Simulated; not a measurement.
A geometry optimisation was started from the structure below. Al2Cl4, start arrangement: direct bond, ends eclipsed.

```xyz
6

Al     0.0000     0.0000    -1.2100
Al     0.0000     0.0000     1.2100
Cl     1.9312     0.0000    -2.3250
Cl    -1.9312     0.0000    -2.3250
Cl     1.9312     0.0000     2.3250
Cl    -1.9312     0.0000     2.3250
```
Charge 0, spin multiplicity 1.

Method: PBE0-D3(BJ)/def2-TZVP, restricted as run.

After 5 energy evaluations the energy has fallen by 15.3 kcal/mol and the network of the start is kept, and the end is planar, 5 bonds (2 Al with 3 neighbours, 4 Cl with 1 neighbour), SMILES [Cl][Al]([Cl])[Al]([Cl])[Cl]. The end point (D2h): not proven a minimum (small imaginary modes left: 10i cm⁻¹).

Final geometry:
Bonds (Å): Al1–Al2 2.549, Al1–Cl3 2.088, Al1–Cl4 2.088, Al2–Cl5 2.088, Al2–Cl6 2.088; angles (°): Al2–Al1–Cl3 121.0, Al2–Al1–Cl4 121.0, Cl3–Al1–Cl4 118.0, Al1–Al2–Cl5 121.0, Al1–Al2–Cl6 121.0, Cl5–Al2–Cl6 118.0.

Another start of this set ends 0.51 kcal/mol lower at this level (three-dimensional, 5 bonds (2 Al with 3 neighbours, 4 Cl with 1 neighbour); that end against this one: another conformation, Cl–Al–Al–Cl torsions 90° against 0/180°; D2d). Bonds are judged by distance (1.2 times the sum of covalent radii, 1.32 for bridging hydrogen, 1.5 where pieces are held stiffly; atoms across a flat four-ring of two O, N, S or halogen bridges, and doubly bridged s-block atoms, are not joined).
